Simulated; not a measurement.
Species: Ge XIX. Configuration: [Ne] 3s2 3p1.5 4p0.5 (fractional occupations, a model configuration).

All-electron calculation, scalar-relativistic Kohn-Sham, BLYP, spin-polarised, spherical densities, point nucleus; open shells are filled with parallel spins first. Program: a radial shooting solver on a logarithmic mesh with Libxc functionals.

Energy parts (eV):
total: -52102.338
kinetic: 53151.421
electron-nucleus: -114613.312
Hartree: 10930.441
exchange-correlation: -1570.887

Orbitals (lengths in bohr, moments of r in powers of bohr; <r^-3> diverges for s and p1/2; r(max) is where P^2 peaks):
| orbital | occ. | eigenvalue (eV) | <r^2> | r(max) | <r^-3> | <r^4> |
|---|---|---|---|---|---|---|
| 1s up | 1 | -11688.07 | 0.002972 | 0.03073 | - | 0.00002272 |
| 1s down | 1 | -11686.18 | 0.002971 | 0.03073 | - | 0.00002272 |
| 2s up | 1 | -2072.196 | 0.05073 | 0.1752 | - | 0.004399 |
| 2s down | 1 | -2070.583 | 0.05065 | 0.1752 | - | 0.004378 |
| 2p up | 3 | -1905.049 | 0.04007 | 0.1403 | 1017 | 0.003172 |
| 2p down | 3 | -1902.855 | 0.04003 | 0.1404 | 1016 | 0.003160 |
| 3s up | 1 | -742.3248 | 0.3156 | 0.4928 | - | 0.1462 |
| 3s down | 1 | -734.5506 | 0.3171 | 0.4930 | - | 0.1478 |
| 3p up | 1.5 | -689.6068 | 0.3074 | 0.4789 | 221.3 | 0.1437 |
| 3p down | 0 | -681.8942 | 0.3089 | 0.4790 | 220.8 | 0.1455 |
| 3d up | 0 | -614.5354 | 0.2553 | 0.3962 | 31.17 | 0.1091 |
| 3d down | 0 | -607.9009 | 0.2551 | 0.3934 | 31.46 | 0.1095 |
| 4s up | 0 | -373.1761 | 1.162 | 1.016 | - | 1.853 |
| 4s down | 0 | -369.6668 | 1.169 | 1.018 | - | 1.880 |
| 4p up | 0.5 | -352.2810 | 1.189 | 1.025 | 79.35 | 1.965 |
| 4p down | 0 | -348.8492 | 1.197 | 1.027 | 79.47 | 1.997 |
| 4f up | 0 | -305.7222 | 0.9046 | 0.7925 | 3.157 | 1.224 |
| 4f down | 0 | -301.0824 | 0.9241 | 0.8036 | 3.065 | 1.278 |
| 5p up | 0 | -213.2812 | 3.233 | 1.778 | 37.81 | 14.02 |

The highest occupied level is 4p up at -352.28 eV. The configuration is held as typed, so some empty levels lie below it. Spin moment in Bohr magnetons: 2. Summed over all electrons, <r^2> = 2.036 bohr^2, which gives a Langevin (diamagnetic) susceptibility term of -1.61 x 10^-6 cm^3/mol.

Cost: the calculation behind this took 0.15 s on one thread of Intel Xeon Platinum 8488C. The host was shared with other jobs, which can slow a run.
